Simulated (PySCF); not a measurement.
## `C#CC(Cl)=C=CCl`, C₅H₂Cl₂

Cartesian coordinates in Å; atom numbers follow the order of the lines, from 1:
```xyz
9

C    -2.5727    0.7922   -0.1800
C    -1.5878    0.1214    0.0432
C    -0.4394   -0.6722    0.3072
Cl   -0.7516   -2.2712    0.9448
C     0.7970   -0.2715    0.0981
C     2.0202    0.1273   -0.1181
Cl    2.9797    0.9459    1.0672
H    -3.4447    1.3891   -0.3760
H     2.5335   -0.0272   -1.0728
```

Theory: TDDFT CAM-B3LYP/def2-TZVPD circular dichroism and optical rotation, one conformer, gas phase (PySCF 2.14.0). Geometry: PBE0-D3(BJ)/def2-SVP.

No stereocentre is labelled: unless the shape is locked (an allene, a helicene, a hindered biaryl), the mirror image is equally populated and a measured rotation or CD is zero.

Which excitations and rotatory strengths does the calculation give?

Rotatory strengths R in 10⁻⁴⁰ esu² cm², velocity form and length form (origin at the centre of mass); f in length form.
| state | E (eV) | λ (nm) | f | R (velocity) | R (length) | main |
| --- | --- | --- | --- | --- | --- | --- |
| 1 | 4.58 | 271 | 6e-05 | +2.0 | +2.0 | HOMO→LUMO+1 0.81, HOMO−1→LUMO 0.14 |
| 2 | 4.69 | 264 | 5e-05 | -0.4 | -0.5 | HOMO−1→LUMO 0.81, HOMO→LUMO+1 0.15 |
| 3 | 5.21 | 238 | 0.197 | +7.1 | +7.2 | HOMO→LUMO 0.77, HOMO−1→LUMO+1 0.11 |
| 4 | 5.50 | 226 | 0.0001 | +3.0 | +3.0 | HOMO−2→LUMO 0.89 |
| 5 | 6.21 | 200 | 0.509 | +29.9 | +30.3 | HOMO−1→LUMO+1 0.64 |
| 6 | 6.22 | 199 | 0.043 | -15.3 | -15.3 | HOMO−3→LUMO+1 0.44, HOMO→LUMO+7 0.23 |
| 7 | 6.28 | 197 | 0.348 | -13.6 | -13.1 | HOMO−3→LUMO 0.39, HOMO−2→LUMO+1 0.26 |
| 8 | 6.69 | 185 | 0.005 | -4.2 | -4.2 | HOMO−4→LUMO 0.44, HOMO→LUMO+2 0.35 |
| 9 | 6.70 | 185 | 0.007 | 0.0 | +0.1 | HOMO−4→LUMO 0.42, HOMO→LUMO+2 0.38 |
| 10 | 6.81 | 182 | 0.061 | -0.9 | -1.1 | HOMO−5→LUMO+1 0.43, HOMO−2→LUMO+1 0.18 |
| 11 | 6.88 | 180 | 0.0005 | +0.2 | +0.4 | HOMO−5→LUMO 0.66, HOMO−1→LUMO+2 0.15 |
| 12 | 6.91 | 180 | 0.0007 | +8.2 | +8.2 | HOMO−1→LUMO+2 0.41, HOMO−5→LUMO 0.20 |

Among the states computed, the strongest CD band (largest |R|) is state 5. The largest dissymmetry factor in size, g = 4R/(D+G), with D and G the electric and magnetic dipole strengths, is +0.27 for state 1 (velocity form, f = 5e-05), among bands with |R| over 0.5. The mirror image has the same energies and oscillator strengths and all R with the opposite sign.

Cost: the PySCF run behind this (9 atoms in its input) took 80 s of wall time on one thread of AMD EPYC 9R45, with a peak memory of 1.2 GiB. The host was shared with other jobs, which can slow a run.
